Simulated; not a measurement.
Results at the PBE0-D4/def2-TZVP geometry: HOMO energy (PBE/def2-TZVPP) -5.43 eV; HOMO energy (B3LYP/def2-TZVPP) -6.58 eV; size of the dipole moment (PBE/def2-TZVPP) 1.16 D.

Each molecule was computed in one conformer, which needn't be the lowest.

Problem. Which molecule gave them?
A. `C=N[SiH2]NC`
B. `O=C1N[SiH2]1`
C. `[F][Al]1[SiH2]NC[S]1`
D. `[CH2]1[CH2][GaH]1`

Solution. A. The others give `O=C1N[SiH2]1`: -5.59, -6.65, 3.37; `[F][Al]1[SiH2]NC[S]1`: -5.70, -6.64, 2.45; `[CH2]1[CH2][GaH]1`: -4.55, -5.39, 0.49.

B3LYP here is the variant with VWN-RPA as its local correlation; programs differ in this.

Wall-clock times of runs on species here: PBE0-D4/def2-TZVP vibrational analysis (3 runs), 60 s to 4.2 min each. They ran on 2 to 4 threads of AMD EPYC 9B14 or Arm Neoverse V2 (where recorded). Some shared hosts; development build.
